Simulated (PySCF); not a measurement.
Gas-phase reaction: GaH₃ + 3 C₄H₆ (cyclic) → Ga(CH₃)₃ + 3 C₃H₄ (allene)

Energies from PySCF, thermal terms from the rigid-rotor harmonic-oscillator model, ideal gas at 1 bar. † marks an energy on the PBE0/def2-TZVP geometry and frequencies; other levels use their own. MP2 freezes the core. 6-31G* has spherical d functions here. All species are closed-shell singlets. Ga: all electrons, no relativistic terms. GaH₃: computed as isolated molecules; such fragments, hydroxides, amides, oligomers or adducts are transient or little studied in the gas. MP2 isn't extrapolated to the basis-set limit.

PBE/def2-TZVP† gives ΔH°(298 K) = -88 kJ.

**Question.** What do MP2/def2-TZVPP†, MP2/def2-SVP†, HF/6-31G* give?

**Answer.** MP2/def2-TZVPP†: -56 kJ; MP2/def2-SVP†: -2 kJ; HF/6-31G*: -45 kJ. For scale, ΔH°(298 K) is -88 kJ at this level, -72 kJ at ωB97M-V/def2-TZVP†, and runs from -174 to 1 kJ over the 18 levels computed.
